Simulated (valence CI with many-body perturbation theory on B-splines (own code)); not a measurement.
# Level structure of Rn53+

Computed by relativistic CI+MBPT: five valence electrons over a frozen Dirac-Fock core [Ar] 3d10, a basis of 11 s, 11 p, 10 d, 8 f, 5 g, 2 h functions for each j, with the one-electron correlation potential Σ1, the two-electron term Σ2, the three-electron term Σ3, Breit, model QED; selected CI, second order for the rest, scaled by the run's own slope (own B-spline code, finite nucleus).

The last digits are not significant, and no measured levels were compared; by estimate large intervals hold to a few tenths of a per cent, small ones and those within an open d or f shell to about a per cent. Among the levels kept, up to 2100 cm⁻¹ of a level comes from second order outside the variational space, and about a tenth of that is noise between levels of different J, which matters for small intervals.

Levels 136 to 170 of 170, with energies above the lowest level, (4s^2 4p1/2^2 4p3/2) J=3/2. "Leading %" is the weight of the configuration and term that name the level; weights of strongly mixed levels are sums over their largest components and can fall short, so below about 35 % the name and the second component can differ from the true leading terms, or belong to a minority configuration. In the jj column 3d3/2^4 stands for four electrons in 3d with j = 3/2. Lifetimes count E1, E2, E3, M1 and M2 decay at the calculated energies, and are blank where another channel may lead or the interval is too uncertain; long ones can be off by a factor of two.

| No. | Configuration | Term | J | E (eV) | Leading % | g | Lifetime | Leading jj |
| --- | --- | --- | --- | --- | --- | --- | --- | --- |
| 136 | 4s 4p3 4f | 4F | 9/2 | 812.45 | 24 | 1.244 | 1.28 ps | 4s 4p1/2^2 4p3/2 4f5/2 (48 %) |
| 137 | 4s 4p3 4d | 2F° | 7/2 | 812.87 | 36 | 1.218 | 453 fs | 4s 4p1/2 4p3/2^2 4d5/2 (92 %) |
| 138 | 4s 4p3 4d | 2P° | 3/2 | 813.10 | 42 | 1.383 | 500 fs | 4s 4p1/2 4p3/2^2 4d5/2 (89 %) |
| 139 | 4s 4p3 4d | 2G° | 9/2 | 814.88 | 75 | 1.126 | 471 fs | 4s 4p1/2 4p3/2^2 4d5/2 (89 %) |
| 140 | 4s 4p3 4d | 4D° | 7/2 | 816.17 | 39 | 1.229 | 373 fs | 4s 4p1/2 4p3/2^2 4d5/2 (97 %) |
| 141 | 4s 4p3 4d | 4D° | 5/2 | 816.64 | 35 | 1.198 | 452 fs | 4s 4p1/2 4p3/2^2 4d5/2 (92 %) |
| 142 | 4s 4p3 4d | 2F° | 5/2 | 818.54 | 44 | 1.075 | 744 fs | 4s 4p1/2 4p3/2^2 4d5/2 (92 %) |
| 143 | 4s 4p3 4f | 4G | 11/2 | 818.85 | 49 | 1.281 | 2.70 ps | 4s 4p1/2^2 4p3/2 4f7/2 (97 %) |
| 144 | 4s 4p3 4f | 2F | 7/2 | 820.23 | 28 | 1.185 | 2.52 ps | 4s 4p1/2^2 4p3/2 4f7/2 (83 %) |
| 145 | 4s 4p3 4f | 2F | 5/2 | 820.97 | 28 | 0.960 | 749 fs | 4s 4p1/2^2 4p3/2 4f5/2 (58 %) |
| 146 | 4s 4p3 4f | 4F | 9/2 | 821.51 | 22 | 1.244 | 1.86 ps | 4s 4p1/2^2 4p3/2 4f7/2 (39 %) |
| 147 | 4s 4p3 4d | 2P° | 3/2 | 822.04 | 41 | 1.084 | 541 fs | 4s 4p1/2 4p3/2^2 4d5/2 (92 %) |
| 148 | 4s 4p3 4d | 2F° | 7/2 | 824.69 | 47 | 1.186 | 383 fs | 4s 4p1/2 4p3/2^2 4d5/2 (88 %) |
| 149 | 4s 4p3 4d | 2D° | 5/2 | 824.81 | 48 | 1.243 | 388 fs | 4s 4p1/2 4p3/2^2 4d5/2 (92 %) |
| 150 | 4s 4p3 4f | 2F | 5/2 | 827.67 | 31 | 1.055 | 1.21 ps | 4s 4p1/2^2 4p3/2 4f7/2 (58 %) |
| 151 | 4s 4p3 4f | 4F | 3/2 | 828.05 | 34 | 0.800 | 609 fs | 4s 4p1/2^2 4p3/2 4f5/2 (83 %) |
| 152 | 4s 4p3 4f | 4H | 7/2 | 829.94 | 15 | 1.015 | 631 fs | 4s 4p1/2^2 4p3/2 4f5/2 (63 %) |
| 153 | 4s 4p3 4d | 2D° | 3/2 | 829.98 | 44 | 1.062 | 299 fs | 4s 4p1/2 4p3/2^2 4d5/2 (89 %) |
| 154 | 4s 4p3 4d | 2S° | 1/2 | 830.12 | 43 | 1.165 | 346 fs | 4s 4p1/2 4p3/2^2 4d5/2 (90 %) |
| 155 | 4s 4p3 4f | 2D | 3/2 | 832.92 | 40 | 0.857 | 2.14 ps | 4s 4p1/2^2 4p3/2 4f7/2 (77 %) |
| 156 | 4s 4p3 4d | 2F° | 5/2 | 836.80 | 35 | 1.046 | 271 fs | 4s 4p1/2 4p3/2^2 4d5/2 (90 %) |
| 157 | 4s 4p3 4f | 2F | 7/2 | 836.85 | 23 | 1.107 | 847 fs | 4s 4p1/2^2 4p3/2 4f7/2 (62 %) |
| 158 | 4s 4p3 4f | 2G | 9/2 | 838.72 | 34 | 1.120 | 743 fs | 4s 4p1/2^2 4p3/2 4f7/2 (81 %) |
| 159 | 4s 4p3 4d | 2P° | 3/2 | 838.98 | 34 | 1.159 | 268 fs | 4s 4p1/2 4p3/2^2 4d5/2 (86 %) |
| 160 | 4s 4p3 4f | 2D | 5/2 | 840.08 | 15 | 1.263 | 762 fs | 4s 4p1/2^2 4p3/2 4f7/2 (48 %) |
| 161 | 4s2 4p 4d2 | 4F° | 3/2 | 842.88 | 26 | 0.899 | 123 fs | 4s^2 4p3/2 4d3/2^2 (83 %) |
| 162 | 4s2 4p 4d2 | 2G° | 7/2 | 843.83 | 31 | 1.052 | 151 fs | 4s^2 4p3/2 4d3/2^2 (90 %) |
| 163 | 4s2 4p 4d2 | 4F° | 5/2 | 843.93 | 32 | 1.001 | 136 fs | 4s^2 4p3/2 4d3/2^2 (86 %) |
| 164 | 4s2 4p 4d2 | 4D° | 1/2 | 844.01 | 63 | 0.273 | 133 fs | 4s^2 4p3/2 4d3/2^2 (87 %) |
| 165 | 4s 4p2 4d2 | 4F | 9/2 | 846.78 | 9 | 1.213 | 736 fs | 4s 4p1/2^2 4d5/2^2 (52 %) |
| 166 | 4s 4p3 4f | 2D | 5/2 | 851.61 | 12 | 1.249 | 749 fs | 4s 4p1/2^2 4d5/2^2 (46 %) |
| 167 | 4s2 4p 4d2 | 2P° | 3/2 | 854.03 | 30 | 1.384 | 144 fs | 4s^2 4p3/2 4d3/2^2 (87 %) |
| 168 | 4s 4p2 4d2 | 2D | 3/2 | 855.81 | 23 | 1.029 | 917 fs | 4s 4p1/2^2 4d5/2^2 (84 %) |
| 169 | 4s 4p2 4d2 | 2F | 7/2 | 858.26 | 13 | 1.046 | 680 fs | 4s 4p1/2^2 4d5/2^2 (66 %) |
| 170 | 4s 4p2 4d2 | 4P | 1/2 | 859.90 | 41 | 1.961 | 945 fs | 4s 4p1/2^2 4d5/2^2 (93 %) |

Where two levels of one J and parity lie close, their mixing, g and order are uncertain.

Run time: the calculation behind this took 7.1 min of wall time on one thread of Intel Xeon Platinum 8259CL (Skylake/Cascade Lake). The host was shared with other jobs.
